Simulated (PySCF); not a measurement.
Compound: C9H7 (doublet state).
SMILES with atom numbers: `[CH:1]#[C:2][C:3]1=[CH:4][C:5]=[CH:6]/[C:7]1=[CH:8]/[CH3:9]` (hydrogens: H10 on C1; H11 on C4; H12 on C6; H13 on C8; H14, H15, H16 on C9)

Cartesian coordinates in Å at the GFN2-xTB level; atoms count from 1:
```
atom  x, y, z in Å
C1    -0.5312    2.7726   -0.4787
C2     0.0672    1.7280   -0.4424
C3     0.8354    0.5581   -0.4388
C4     2.1290    0.4739   -0.8715
C5     2.5495   -0.8811   -0.7055
C6     1.5915   -1.6524   -0.1920
C7     0.4203   -0.7809    0.0223
C8    -0.7362   -1.2026    0.5478
C9    -1.9533   -0.3926    0.8047
H10   -1.0816    3.6654   -0.4943
H11    2.7243    1.2772   -1.2633
H12    1.6043   -2.6981    0.0423
H13   -0.8114   -2.2482    0.8265
H14   -2.2015   -0.4337    1.8659
H15   -2.7966   -0.8184    0.2600
H16   -1.8172    0.6418    0.5056
```

Method: UKS B3LYP, pcH-1 on C H, non-relativistic, mean-field spin-orbit, GIAO (PySCF). Geometry: GFN2-xTB; no solvent, vibrations or thermal averaging. A GFN2-xTB geometry isn't a minimum of the functional, and hyperfine couplings can be far from their values at a DFT geometry. No stability test was run, so a lower SCF solution isn't excluded.

Computed for the main isotopes (class means, splittings of 0.05 mT or more): g = 2.0022; H12 1H +36.9 MHz (1.32 mT); H11 1H +15.7 MHz (0.56 mT); H13 1H +4.1 MHz (0.15 mT); H14/H15/H16 1H -2.9 MHz (0.11 mT); H10 1H -2.1 MHz (0.08 mT); 64 first-order lines, 2.42 mT wide. Two of these splittings differ by less than 0.03 mT, so with lines wider than that fewer lines would be seen.

Task: What changes when 1H at H11 is replaced by 2H?

Result: The spin density stays the same (vibrational effects aside), so a scales with the nuclear g factor: 0.85744/5.58569 = 0.1535, so a goes from +15.7 to +2.4 MHz (0.086 mT). The spin goes from 1/2 to 1, so the 1:1 doublet becomes a 1:1:1 triplet. The spectrum then has 96 first-order lines over 2.03 mT.

Task: Where do the 13C satellites of C5 appear, and how strong are they?

Result: a = +458.6 MHz, or 16.37 mT in magnitude, and I = 1/2, so to first order each main line has two satellites, at ±8.18 mT. The isotope's abundance is about 1.07 %, shared among 2 lines, so each has 0.54 % of the main line's intensity. At 340 mT second-order shifts move them to lower field by up to 0.20 mT.

Task: Where do the 13C satellites of C7 appear, and how strong are they?

Result: a = +64.5 MHz, or 2.30 mT in magnitude, and I = 1/2, so to first order each main line has two satellites, at ±1.15 mT. The isotope's abundance is about 1.07 %, shared among 2 lines, so each has 0.54 % of the main line's intensity.

Means are taken over nuclei equivalent by connectivity, which assumes that they swap fast.

The PySCF run behind this (16 atoms in its input) needed 2.2 min on one thread of AMD EPYC, with a peak memory of 0.96 GiB. The host was shared, so the time is rough.
